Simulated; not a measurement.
The numbers below are computed, except where a source is named.
U4+, 88 electrons, occupied as [Rn] 5f2.

Code: a radial shooting solver on a logarithmic mesh with Libxc functionals. Model: scalar-relativistic Kohn-Sham, exchange-only PBE, spin-unpolarised, spherical densities, point nucleus.

Energy parts (eV):
part                   energy
total              -761127.69
kinetic             896581.03
electron-nucleus  -1924851.50
Hartree             279795.67
exchange            -12652.89

Orbitals (lengths in bohr, moments of r in powers of bohr; <r^-3> diverges for s and p1/2; r(max) is where P^2 peaks; r(90%) holds 90 % of the orbital's charge):
[
 {"orbital": "1s", "occ.": "2", "eigenvalue (eV)": "-116149.8", "r(max)": "0.008112", "r(90%)": "0.0253", "<r^4>": "1.951e-07", "<r^-3>": "-"},
 {"orbital": "2s", "occ.": "2", "eigenvalue (eV)": "-21747.48", "r(max)": "0.04826", "r(90%)": "0.0895", "<r^4>": "0.00002674", "<r^-3>": "-"},
 {"orbital": "2p", "occ.": "6", "eigenvalue (eV)": "-18060.55", "r(max)": "0.04127", "r(90%)": "0.0874", "<r^4>": "0.00002441", "<r^-3>": "47540"},
 {"orbital": "3s", "occ.": "2", "eigenvalue (eV)": "-5518.774", "r(max)": "0.1366", "r(90%)": "0.217", "<r^4>": "0.0009438", "<r^-3>": "-"},
 {"orbital": "3p", "occ.": "6", "eigenvalue (eV)": "-4495.922", "r(max)": "0.1395", "r(90%)": "0.228", "<r^4>": "0.001128", "<r^-3>": "11530"},
 {"orbital": "3d", "occ.": "10", "eigenvalue (eV)": "-3611.956", "r(max)": "0.1140", "r(90%)": "0.214", "<r^4>": "0.0008712", "<r^-3>": "1281"},
 {"orbital": "4s", "occ.": "2", "eigenvalue (eV)": "-1434.034", "r(max)": "0.3043", "r(90%)": "0.458", "<r^4>": "0.01910", "<r^-3>": "-"},
 {"orbital": "4p", "occ.": "6", "eigenvalue (eV)": "-1100.113", "r(max)": "0.3254", "r(90%)": "0.498", "<r^4>": "0.02659", "<r^-3>": "3031"},
 {"orbital": "4d", "occ.": "10", "eigenvalue (eV)": "-765.1528", "r(max)": "0.3285", "r(90%)": "0.529", "<r^4>": "0.03346", "<r^-3>": "306.7"},
 {"orbital": "4f", "occ.": "14", "eigenvalue (eV)": "-410.1091", "r(max)": "0.2854", "r(90%)": "0.550", "<r^4>": "0.03871", "<r^-3>": "68.46"},
 {"orbital": "5s", "occ.": "2", "eigenvalue (eV)": "-347.5020", "r(max)": "0.6327", "r(90%)": "0.940", "<r^4>": "0.3447", "<r^-3>": "-"},
 {"orbital": "5p", "occ.": "6", "eigenvalue (eV)": "-244.2510", "r(max)": "0.7033", "r(90%)": "1.07", "<r^4>": "0.5688", "<r^-3>": "717.8"},
 {"orbital": "5d", "occ.": "10", "eigenvalue (eV)": "-135.7340", "r(max)": "0.7953", "r(90%)": "1.28", "<r^4>": "1.161", "<r^-3>": "59.32"},
 {"orbital": "5f", "occ.": "2", "eigenvalue (eV)": "-38.3843", "r(max)": "1.040", "r(90%)": "2.10", "<r^4>": "8.438", "<r^-3>": "6.278"},
 {"orbital": "6s", "occ.": "2", "eigenvalue (eV)": "-82.8476", "r(max)": "1.338", "r(90%)": "2.04", "<r^4>": "7.592", "<r^-3>": "-"},
 {"orbital": "6p", "occ.": "6", "eigenvalue (eV)": "-56.8446", "r(max)": "1.580", "r(90%)": "2.47", "<r^4>": "16.30", "<r^-3>": "128.2"},
 {"orbital": "6d", "occ.": "0", "eigenvalue (eV)": "-31.7789", "r(max)": "2.101", "r(90%)": "3.46", "<r^4>": "60.35", "<r^-3>": "7.284"},
 {"orbital": "7s", "occ.": "0", "eigenvalue (eV)": "-30.0374", "r(max)": "2.928", "r(90%)": "4.28", "<r^4>": "148.9", "<r^-3>": "-"},
 {"orbital": "7p", "occ.": "0", "eigenvalue (eV)": "-23.1080", "r(max)": "3.508", "r(90%)": "5.09", "<r^4>": "298.5", "<r^-3>": "30.48"}
]

The highest occupied level is 5f at -38.384 eV. For comparison, the ionisation energy in NIST's Atomic Spectra Database is 46 eV (theoretical). In exact Kohn-Sham theory the highest level is minus the ionisation energy, but local and semilocal functionals leave it too shallow, through self-interaction and a potential that decays too fast; potentials with the right tail come closer.

Beside tabulated values, note that spin-unpolarised runs miss the spin-polarisation part of the exchange energy of open shells, and scalar-relativistic runs lack spin-orbit coupling.

Timing: the calculation behind this took 0.22 s (wall time) on one thread (processor not recorded).
